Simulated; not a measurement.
The berkelium ion Bk+, 96 electrons, occupied as [Rn] 5f9 7s1. Method: Dirac Kohn-Sham, PBE, spin-unpolarised, spherical densities, point nucleus; open shells are shared between the two j in proportion to 2j + 1; computed with a radial shooting solver on a logarithmic mesh with Libxc functionals.

Normalised radial functions P(r) = r R(r) (large component), r in bohr:

r           5d5/2    6p3/2    7s1/2
0.002163   0.0002   0.0057   0.0387
0.002979   0.0004   0.0100   0.0432
0.004102   0.0011   0.0171   0.0458
0.005604   0.0025   0.0285   0.0447
0.007717   0.0061   0.0465   0.0373
0.01063    0.0140   0.0726   0.0212
0.01464    0.0314   0.1065  -0.0047
0.01999    0.0659   0.1413  -0.0358
0.02754    0.1322   0.1627  -0.0626
0.03792    0.2420   0.1413  -0.0642
0.05222    0.3887   0.0487  -0.0228
0.07191    0.5118  -0.1039   0.0510
0.09825    0.4780  -0.2176   0.0953
0.1353     0.1449  -0.1479   0.0387
0.1863    -0.4154   0.1273  -0.0913
0.2566    -0.7415   0.3116  -0.1167
0.3505    -0.3505   0.0811   0.0487
0.4827     0.6086  -0.3674   0.1868
0.6648     1.2738  -0.3765   0.0278
0.9155     1.1207   0.2108  -0.2482
1.261      0.5625   0.7820  -0.2351
1.722      0.1715   0.8549   0.1044
2.372      0.0277   0.5485   0.4824
3.267      0.0021   0.2202   0.6080
4.498      0.0001   0.0521   0.4518
6.146      0.0000   0.0066   0.2090
8.463      0.0000   0.0003   0.0516
11.65      0.0000   0.0000   0.0057

5d5/2: eigenvalue -122.57 eV, 2 radial nodes at r = 0.148, 0.398 bohr, <r> = 0.802 bohr, 90 % of the charge inside 1.17 bohr. 6p3/2: eigenvalue -27.496 eV, 4 radial nodes at r = 0.0583, 0.163, 0.371, 0.831 bohr, <r> = 1.76 bohr, 90 % of the charge inside 2.56 bohr. 7s1/2: eigenvalue -9.259 eV, 6 radial nodes at r = 0.0139, 0.0581, 0.149, 0.326, 0.685, 1.59 bohr, <r> = 3.63 bohr, 90 % of the charge inside 5.27 bohr.

Time and hardware: the calculation behind this took 0.21 s of wall time on one thread (processor not recorded).
